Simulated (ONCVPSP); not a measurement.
protactinium (Pa): ONCV pseudisation with PBE, fully relativistic reference atom.

ONCVPSP 4.0.1 input, shortened (lines: element, Z, core and valence counts, functional; n l f; lmax; l rc ep ncon nbas qcut; lloc lpopt rc5 dvloc0; l nproj debl; icmod fcfact rcfact), PBE, fully relativistic:

```
  Pa 91.00   14    4        4      upf
    1    0    2.00
    2    0    2.00
    2    1    6.00
    3    0    2.00
    3    1    6.00
    3    2   10.00
    4    0    2.00
    4    1    6.00
    4    2   10.00
    4    3   14.00
    5    0    2.00
    5    1    6.00
    5    2   10.00
    6    0    2.00
    5    3    2.00
    6    1    6.00
    6    2    1.00
    7    0    1.00
    3
    0    3.60    0.00    4    8    1.50
    1    3.05    0.00    4    7    3.90
    2    0.95    0.00    4    8    8.40
    3    1.80    0.00    4    8    9.90
    4    5    0.70    1.00
    0    2    1.40
    1    2    2.20
    2    2    3.10
    3    2    2.20
    0    0.00    0.00
```

Open shells are filled in proportion to 2j + 1.

All-electron outer shells of the reference configuration (PBE, scalar-relativistic, ld1.x):

```csv
shell,level (eV),outermost node (bohr),outermost maximum (bohr)
6s,-51.64,0.80,1.39
6p,-28.36,0.91,1.65
7s,-9.12,1.79,3.41
5f,-8.26,0.45,1.11
6d,-7.81,1.10,2.40
```

Q: Is a potential produced?

A: No. ONCVPSP 4.0.1 stopped with "oncvpsp_r: lschvkbb convergence ERROR, n= 3 l= 2": the bound-state solver with the separable projectors failed. The 6d radius of 0.95 bohr lies inside the outermost node of the all-electron wave at 1.10 bohr.

The ONCVPSP run behind this lasted 5.1 s of wall time on one thread (processor not recorded).
